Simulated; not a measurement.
`CC(F)[TeH]` → `[CH2]` (triplet) + `FC[TeH]` at 700 K and 1 bar (formal loss of a carbene).

Calculated with an electronic-structure code (gas phase, PBE0-D4/def2-TZVP geometries, no zero-point term in ΔE). CCSD(T)/CBS is the MP2 limit (def2-TZVPP, def2-QZVPP) plus CCSD(T) − MP2 in def2-TZVPP, frozen cores. This one scheme is used for every species. Triplets are unrestricted, without spin–orbit coupling. def2 core potentials past Kr. For Te outer-core shells are correlated without core-valence functions, which leaves a few kJ/mol of doubt a bond.

```csv
species,CCSD(T)/CBS energy (Eh),H − E (kJ/mol),S (J/(mol·K))
`CC(F)[TeH]`,-446.61300,232.2,429.3
`[CH2]` (triplet),-39.09499,70.4,226.8
`FC[TeH]`,-407.34762,141.4,363.2
```

H − E and S are ideal-gas, rigid-rotor, harmonic terms from PBE0-D4/def2-TZVP, for one conformer and one mirror image of each species, with the whole ground term of open shells counted as degenerate. 1 Eh = 2625.50 kJ/mol, R = 8.31446 J/(mol·K).

**Question.** By hand: ΔE, ΔH, ΔS and ΔG.

**Answer.** ΔE = (-39.09499) + (-407.34762) − (-446.61300) = 0.17039 Eh = 447.4 kJ/mol. Δ(H − E) = 70.4 + 141.4 − 232.2 = -20.4, so ΔH = 427.0 kJ/mol. ΔS = 226.8 + 363.2 − 429.3 = 160.7 J/(mol·K). ΔG = 427.0 − 700 × (160.7)/1000 = 314.5 kJ/mol.

**Question.** By hand: the equilibrium constant, and the temperature at which ΔG would vanish if ΔH and ΔS stayed fixed.

**Answer.** log₁₀ K = −ΔG/(RT ln 10) = -23.5. ΔG = 0 at ΔH/ΔS = 2657 K, far beyond where these terms or the molecules hold.

The number of gas molecules changes by +1, which sets the sign of ΔS. A doubt of 5 kJ/mol in ΔE shifts log₁₀ K by 0.4 here. Other conformers and mirror images would add mixing entropy, several J/(mol·K) or more a flexible species. A triplet takes part, so the spin changes. These are equilibria of isolated gas molecules and say nothing of rates. Largest T1 diagnostic: 0.011 (customary marks: 0.02 for closed shells, 0.045 for open ones).

Wall times of runs on species here (3 to 9 atoms): PBE0-D4/def2-TZVPP single point (3 runs), 0.5 to 2.5 s each on 2 to 4 threads; CCSD(T)/def2-QZVPP single point, 5.5 s on 2 threads; PBE0-D4/def2-TZVP relaxation (3 runs), 2.4 to 33 s each on 2 to 4 threads; MP2/def2-QZVPP single point (2 runs), 7.5 to 18 s each on 2 to 4 threads; CCSD(T)/def2-TZVPP single point (3 runs), 1 s to 1.9 min each on 2 to 4 threads; PBE0-D4/def2-TZVP vibrational analysis (3 runs), 1.9 s to 2.1 min each on 2 to 4 threads. They ran on various AMD EPYC and Intel Xeon processors. The hosts were shared, so the times are rough. The program was a development build.
